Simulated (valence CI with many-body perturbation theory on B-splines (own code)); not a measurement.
**Forbidden lines of Bk⁵⁵⁺**

Method: configuration interaction combined with many-body perturbation theory (CI+MBPT): six valence electrons over a frozen Dirac-Fock core [Kr], radial functions for each j: 7 s, 7 p, 8 d, 6 f, 4 g, 1 h, with the one-electron correlation potential Σ1, the two-electron term Σ2, the three-electron term Σ3, Breit, model QED; selected CI, second order for the rest, scaled by the run's own slope (own B-spline code, finite nucleus).

The last digits are not significant, and no measured levels were compared; by estimate large intervals hold to a few tenths of a per cent, small ones and those within an open d or f shell to about a per cent. Among the levels kept, up to 670 cm⁻¹ of a level comes from second order outside the variational space, and about a tenth of that is noise between levels of different J, which matters for small intervals. The list stops below the first excitations out of the core. Only levels of the ground parity were solved; by the run's estimate the other parity begins above the list, which can be wrong where configurations are misplaced.

Lines 1 to 50 of 88 in falling wavelength, among levels below 201.61 eV, chosen from the decays that carry over 1 % of a level's rate. Wavelengths and rates use the calculated energies. Electric multipoles are in the length gauge with retardation, E1 and E2 with the static RPA response of the core. M1 uses the relativistic operator with retardation. S is in atomic units (e²a₀⁴ for E2 and M2, e²a₀⁶ for E3), for M1 in squared Bohr magnetons. Weak lines are less certain than strong ones. Lines between different terms over intervals too small for the method are left out, as are lines whose strength nearly cancels. The highest levels of a list are the least certain.

Levels are named by their leading jj configuration (3d3/2^4 stands for four electrons in 3d with j = 3/2), which in mixed levels can hold well under half, so a name can repeat and another be missing. Letters in brackets count levels of one name in rising energy.

```tsv
λ vac (Å)	Upper	Lower	Type	A (s⁻¹)	S (a.u.)
2847	(4d3/2^4 4d5/2^2) J=2	(4d3/2^4 4d5/2^2) J=4	E2	1.00e-02	8.36e-03
1109	(4d3/2^4 4d5/2^2) J=0	(4d3/2^4 4d5/2^2) J=2	E2	4.30e+00	6.44e-03
1085	(4d3/2^3 4d5/2^3) J=0	(4d3/2^3 4d5/2^3) J=1 [a]	M1	9.36e+03	4.43e-01
962.1	(4d3/2^3 4d5/2^3) J=4 [b]	(4d3/2^3 4d5/2^3) J=5	M1	1.11e+03	3.29e-01
700.9	(4d3/2^3 4d5/2^3) J=4 [b]	(4d3/2^3 4d5/2^3) J=4 [a]	M1	3.27e+03	3.76e-01
666.2	(4d3/2^3 4d5/2^3) J=2 [b]	(4d3/2^3 4d5/2^3) J=3 [a]	M1	6.60e+03	3.62e-01
222.8	(4d3/2^2 4d5/2^4) J=2 [a]	(4d3/2^3 4d5/2^3) J=1 [b]	M1	1.50e+05	3.08e-01
217.1	(4d3/2^2 4d5/2^4) J=0 [a]	(4d3/2^3 4d5/2^3) J=1 [b]	M1	3.49e+05	1.33e-01
215.9	(4d3/2^3 4d5/2^3) J=1 [a]	(4d3/2^4 4d5/2^2) J=0	M1	6.88e+05	7.70e-01
211.0	(4d3/2^2 4d5/2^4) J=4 [a]	(4d3/2^3 4d5/2^3) J=4 [b]	M1	1.25e+05	3.93e-01
208.6	(4d3/2^2 4d5/2^4) J=3 [a]	(4d3/2^3 4d5/2^3) J=3 [c]	M1	1.07e+05	2.53e-01
208.5	(4d3/2^2 4d5/2^4) J=3 [a]	(4d3/2^3 4d5/2^3) J=2 [b]	M1	2.20e+05	5.17e-01
201.7	(4d3/2^2 4d5/2^4) J=5	(4d3/2^3 4d5/2^3) J=4 [b]	M1	6.20e+05	2.08e+00
195.8	(4d3/2^2 4d5/2^4) J=2 [a]	(4d3/2^3 4d5/2^3) J=3 [b]	M1	1.08e+05	1.50e-01
192.1	(4d3/2^2 4d5/2^4) J=3 [b]	(4d3/2^3 4d5/2^3) J=2 [b]	M1	1.75e+05	3.22e-01
191.3	(4d3/2^2 4d5/2^4) J=1	(4d3/2^3 4d5/2^3) J=2 [b]	M1	8.68e+05	6.76e-01
190.6	(4d3/2^2 4d5/2^4) J=3 [b]	(4d3/2^3 4d5/2^3) J=4 [b]	M1	1.02e+06	1.84e+00
188.5	(4d3/2^2 4d5/2^4) J=1	(4d3/2^3 4d5/2^3) J=1 [b]	M1	8.78e+05	6.54e-01
188.4	(4d3/2^3 4d5/2^3) J=3 [a]	(4d3/2^4 4d5/2^2) J=2	M1	1.22e+06	2.12e+00
185.8	(4d3/2^2 4d5/2^4) J=4 [b]	(4d3/2^3 4d5/2^3) J=3 [c]	M1	1.64e+05	3.50e-01
185.4	(4d3/2^2 4d5/2^4) J=4 [a]	(4d3/2^3 4d5/2^3) J=3 [b]	M1	2.83e+05	6.03e-01
184.3	(4d3/2^2 4d5/2^4) J=4 [b]	(4d3/2^3 4d5/2^3) J=4 [b]	M1	4.56e+04	9.53e-02
184.2	(4d3/2^2 4d5/2^4) J=2 [b]	(4d3/2^3 4d5/2^3) J=2 [b]	M1	1.22e+05	1.42e-01
182.1	(4d3/2^2 4d5/2^4) J=3 [a]	(4d3/2^3 4d5/2^3) J=3 [b]	M1	3.56e+05	5.58e-01
181.6	(4d3/2^2 4d5/2^4) J=2 [b]	(4d3/2^3 4d5/2^3) J=1 [b]	M1	6.35e+04	7.05e-02
180.7	(4d3/2^3 4d5/2^3) J=1 [a]	(4d3/2^4 4d5/2^2) J=2	M1	4.55e+06	2.99e+00
179.4	(4d3/2^2 4d5/2^4) J=3 [a]	(4d3/2^3 4d5/2^3) J=2 [a]	M1	9.50e+05	1.42e+00
179.1	(4d3/2^2 4d5/2^4) J=1	(4d3/2^3 4d5/2^3) J=0	M1	1.11e+06	7.07e-01
176.7	(4d3/2^3 4d5/2^3) J=3 [a]	(4d3/2^4 4d5/2^2) J=4	M1	3.28e+06	4.70e+00
175.8	(4d3/2^2 4d5/2^4) J=2 [a]	(4d3/2^3 4d5/2^3) J=1 [a]	M1	2.14e+06	2.16e+00
175.6	(4d3/2^3 4d5/2^3) J=4 [a]	(4d3/2^4 4d5/2^2) J=4	M1	3.94e+06	7.13e+00
173.1	(4d3/2^2 4d5/2^4) J=4 [a]	(4d3/2^3 4d5/2^3) J=5	M1	9.88e+05	1.71e+00
172.3	(4d3/2^2 4d5/2^4) J=0 [a]	(4d3/2^3 4d5/2^3) J=1 [a]	M1	9.85e+06	1.87e+00
171.5	(4d3/2^3 4d5/2^3) J=1 [b]	(4d3/2^4 4d5/2^2) J=0	M1	1.80e+06	1.01e+00
169.5	(4d3/2^2 4d5/2^4) J=3 [b]	(4d3/2^3 4d5/2^3) J=3 [b]	M1	1.86e+06	2.34e+00
169.1	(4d3/2^2 4d5/2^4) J=2 [a]	(4d3/2^3 4d5/2^3) J=3 [a]	M1	6.67e+06	5.98e+00
167.6	(4d3/2^2 4d5/2^4) J=2 [c]	(4d3/2^3 4d5/2^3) J=3 [c]	M1	1.89e+06	1.65e+00
167.6	(4d3/2^2 4d5/2^4) J=5	(4d3/2^3 4d5/2^3) J=6	M1	2.22e+06	4.25e+00
167.5	(4d3/2^2 4d5/2^4) J=2 [c]	(4d3/2^3 4d5/2^3) J=2 [b]	M1	2.13e+06	1.85e+00
167.1	(4d3/2^2 4d5/2^4) J=3 [b]	(4d3/2^3 4d5/2^3) J=2 [a]	M1	1.24e+06	1.50e+00
166.8	(4d3/2^2 4d5/2^4) J=5	(4d3/2^3 4d5/2^3) J=5	M1	1.13e+06	2.13e+00
166.5	(4d3/2^2 4d5/2^4) J=1	(4d3/2^3 4d5/2^3) J=2 [a]	M1	8.17e+05	4.20e-01
165.8	(4d3/2^3 4d5/2^3) J=2 [a]	(4d3/2^4 4d5/2^2) J=2	M1	2.51e+06	2.12e+00
165.4	(4d3/2^2 4d5/2^4) J=2 [c]	(4d3/2^3 4d5/2^3) J=1 [b]	M1	1.04e+06	8.75e-01
164.5	(4d3/2^2 4d5/2^4) J=4 [b]	(4d3/2^3 4d5/2^3) J=3 [b]	M1	5.68e+05	8.43e-01
164.4	(4d3/2^3 4d5/2^3) J=5	(4d3/2^4 4d5/2^2) J=4	M1	8.69e+05	1.58e+00
163.6	(4d3/2^3 4d5/2^3) J=6	(4d3/2^4 4d5/2^2) J=4	E2	5.09e+02	6.93e-04
163.5	(4d3/2^3 4d5/2^3) J=3 [b]	(4d3/2^4 4d5/2^2) J=2	M1	3.89e+05	4.42e-01
163.3	(4d3/2^2 4d5/2^4) J=2 [b]	(4d3/2^3 4d5/2^3) J=3 [b]	M1	1.11e+06	8.93e-01
162.8	(4d3/2^2 4d5/2^4) J=6	(4d3/2^3 4d5/2^3) J=6	M1	1.68e+06	3.50e+00
```

Timing: the run behind this took 19 min of wall time on one thread of Intel Xeon at 2.3 GHz. The host was shared with other jobs.
